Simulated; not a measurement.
Ionisation ladder of lutetium, from Lu44+ to Lu65+. Each ion is in the ground configuration listed by NIST, and IE = E(next ion) - E(this ion). All-electron calculation, Dirac Kohn-Sham, PBE, spin-unpolarised, spherical densities, point nucleus; open shells are shared between the two j in proportion to 2j + 1. Program: a radial shooting solver on a logarithmic mesh with Libxc functionals.

Lu44+: configuration [Ar] 3d9; E (hartree) -13211.1955; IE, Delta-SCF (eV) 3736.1; -e(HOMO) (eV) 3651.9; HOMO 3d5/2; <r> HOMO (bohr) 0.186; IE, NIST (eV) 3706; kind theory; error (eV) +30.1
Lu45+: configuration [Ar] 3d8; E (hartree) -13073.8967; IE, Delta-SCF (eV) 3860.0; -e(HOMO) (eV) 3774.5; HOMO 3d5/2; <r> HOMO (bohr) 0.185; IE, NIST (eV) 3828; kind theory; error (eV) +32.0
Lu46+: configuration [Ar] 3d7; E (hartree) -12932.0459; IE, Delta-SCF (eV) 3985.3; -e(HOMO) (eV) 3898.7; HOMO 3d5/2; <r> HOMO (bohr) 0.183; IE, NIST (eV) 3960; kind theory; error (eV) +25.3
Lu47+: configuration [Ar] 3d6; E (hartree) -12785.5893; IE, Delta-SCF (eV) 4112.1; -e(HOMO) (eV) 4024.2; HOMO 3d5/2; <r> HOMO (bohr) 0.182; IE, NIST (eV) 4086; kind theory; error (eV) +26.1
Lu48+: configuration [Ar] 3d5; E (hartree) -12634.4738; IE, Delta-SCF (eV) 4240.3; -e(HOMO) (eV) 4151.3; HOMO 3d5/2; <r> HOMO (bohr) 0.180; IE, NIST (eV) 4211; kind theory; error (eV) +29.3
Lu49+: configuration [Ar] 3d4; E (hartree) -12478.6469; IE, Delta-SCF (eV) 4369.9; -e(HOMO) (eV) 4279.7; HOMO 3d5/2; <r> HOMO (bohr) 0.179; IE, NIST (eV) 4403; kind theory; error (eV) -33.1
Lu50+: configuration [Ar] 3d3; E (hartree) -12318.0575; IE, Delta-SCF (eV) 4500.8; -e(HOMO) (eV) 4409.4; HOMO 3d5/2; <r> HOMO (bohr) 0.177; IE, NIST (eV) 4532; kind theory; error (eV) -31.2
Lu51+: configuration [Ar] 3d2; E (hartree) -12152.6555; IE, Delta-SCF (eV) 4633.1; -e(HOMO) (eV) 4540.6; HOMO 3d5/2; <r> HOMO (bohr) 0.176; IE, NIST (eV) 4673; kind theory; error (eV) -39.9
Lu52+: configuration [Ar] 3d1; E (hartree) -11982.3925; IE, Delta-SCF (eV) 4766.6; -e(HOMO) (eV) 4673.0; HOMO 3d5/2; <r> HOMO (bohr) 0.175; IE, NIST (eV) 4803; kind theory; error (eV) -36.4
Lu53+: configuration [Ar]; E (hartree) -11807.2215; IE, Delta-SCF (eV) 5274.5; -e(HOMO) (eV) 5118.4; HOMO 3p3/2; <r> HOMO (bohr) 0.198; IE, NIST (eV) 5168; kind theory; error (eV) +106.5
Lu54+: configuration [Ne] 3s2 3p5; E (hartree) -11613.3857; IE, Delta-SCF (eV) 5394.4; -e(HOMO) (eV) 5236.8; HOMO 3p3/2; <r> HOMO (bohr) 0.197; IE, NIST (eV) 5282; kind theory; error (eV) +112.4
Lu55+: configuration [Ne] 3s2 3p4; E (hartree) -11415.1461; IE, Delta-SCF (eV) 5514.7; -e(HOMO) (eV) 5355.7; HOMO 3p3/2; <r> HOMO (bohr) 0.196; IE, NIST (eV) 5408; kind theory; error (eV) +106.7
Lu56+: configuration [Ne] 3s2 3p3; E (hartree) -11212.4849; IE, Delta-SCF (eV) 5635.4; -e(HOMO) (eV) 5475.0; HOMO 3p3/2; <r> HOMO (bohr) 0.194; IE, NIST (eV) 5525; kind theory; error (eV) +110.4
Lu57+: configuration [Ne] 3s2 3p2; E (hartree) -11005.3895; IE, Delta-SCF (eV) 5756.2; -e(HOMO) (eV) 5594.6; HOMO 3p3/2; <r> HOMO (bohr) 0.193; IE, NIST (eV) 5937; kind theory; error (eV) -180.8
Lu58+: configuration [Ne] 3s2 3p1; E (hartree) -10793.8538; IE, Delta-SCF (eV) 5876.9; -e(HOMO) (eV) 5714.2; HOMO 3p3/2; <r> HOMO (bohr) 0.192; IE, NIST (eV) 6070; kind theory; error (eV) -193.1
Lu59+: configuration [Ne] 3s2; E (hartree) -10577.8817; IE, Delta-SCF (eV) 6351.0; -e(HOMO) (eV) 6293.0; HOMO 3s1/2; <r> HOMO (bohr) 0.193; IE, NIST (eV) 6326; kind theory; error (eV) +25.0
Lu60+: configuration [Ne] 3s1; E (hartree) -10344.4862; IE, Delta-SCF (eV) 6467.4; -e(HOMO) (eV) 6409.0; HOMO 3s1/2; <r> HOMO (bohr) 0.192; IE, NIST (eV) 6452; kind theory; error (eV) +15.4
Lu61+: configuration [Ne]; E (hartree) -10106.8153; IE, Delta-SCF (eV) 14648.2; -e(HOMO) (eV) 14096.5; HOMO 2p3/2; <r> HOMO (bohr) 0.0734; IE, NIST (eV) 14228; kind theory; error (eV) +420.2
Lu62+: configuration [He] 2s2 2p5; E (hartree) -9568.5024; IE, Delta-SCF (eV) 14979.3; -e(HOMO) (eV) 14420.8; HOMO 2p3/2; <r> HOMO (bohr) 0.0729; IE, NIST (eV) 14542; kind theory; error (eV) +437.3
Lu63+: configuration [He] 2s2 2p4; E (hartree) -9018.0250; IE, Delta-SCF (eV) 15312.1; -e(HOMO) (eV) 14747.1; HOMO 2p3/2; <r> HOMO (bohr) 0.0725; IE, NIST (eV) 14890; kind theory; error (eV) +422.1
Lu64+: configuration [He] 2s2 2p3; E (hartree) -8455.3148; IE, Delta-SCF (eV) 15646.4; -e(HOMO) (eV) 15075.1; HOMO 2p3/2; <r> HOMO (bohr) 0.0720; IE, NIST (eV) 15211; kind theory; error (eV) +435.4
Lu65+: configuration [He] 2s2 2p2; E (hartree) -7880.3190; IE, Delta-SCF (eV) 15981.6; -e(HOMO) (eV) 15404.1; HOMO 2p3/2; <r> HOMO (bohr) 0.0715; IE, NIST (eV) 16730; kind theory; error (eV) -748.4

Reference values: NIST Atomic Spectra Database (exp. = measured, semi-emp. = semi-empirical, theory = theoretical value adopted there). The ionisation energy per charge of the ion left behind rises most, in proportion, at Lu61+ ([Ne]), from 106.02 to 236.26 eV. Spin polarisation and multiplet splitting are left out, so open shells lie too high by an amount that depends on their filling. Sharing an open shell by 2j + 1 raises it above the true ground level by a part of the spin-orbit splitting, which enters the differences from NIST.

Beside tabulated values, note that spin-unpolarised runs miss the spin-polarisation part of the exchange energy of open shells.

Run times: 23 timed runs behind this took 0.04 to 0.1 s of wall time each (median 0.07 s), on one thread (processor not recorded).
